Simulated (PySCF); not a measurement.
Isomers of CH9FOSi3, one GFN2-xTB conformer each. Single-point energies are computed at PBE0/pcSseg-1 (PySCF, gas phase, no added dispersion term), electronic only.

Question: Rank them by PBE0/pcSseg-1 energy, lowest first (kJ/mol).
A. `[F:1][CH2:2][SiH2:3][O:4][SiH2:5][SiH3:6]` with F1–C2–Si3–O4 -56°, C2–Si3–O4–Si5 29°, Si3–O4–Si5–Si6 67°
B. `[CH3:1][SiH2:2][O:3][SiH2:4][SiH2:5][F:6]` with C1–Si2–O3–Si4 48°, Si2–O3–Si4–Si5 -141°, O3–Si4–Si5–F6 174°

Answer: B (0.0), A (202.1).

As drawn, the lower has an Si–F bond, which the higher lacks. GFN2-xTB itself gives, in the same order: 0.0, 202.6. Both levels put the same isomer lowest.

Question: Which frontier levels, dipoles and rotational constants go with these structures?

Answer: 
```csv
SMILES,"HOMO (eV, PBE0/pcSseg-1)",LUMO (eV),dipole (D),"A, B, C (MHz)"
C[SiH2]O[SiH2][SiH2]F,-8.14,-1.12,2.24,"4547, 670.7, 657.4"
FC[SiH2]O[SiH2][SiH3],-8.11,-0.50,1.30,"2537, 990.8, 846.7"
```

Time and hardware: of two timed runs behind this (PBE0/pcSseg-1 NMR shielding; inputs of 15 atoms), the shorter took 15 s of wall time and the longer 28 s, on one thread of Arm Neoverse V1 (where recorded). Some hosts were shared with other jobs.
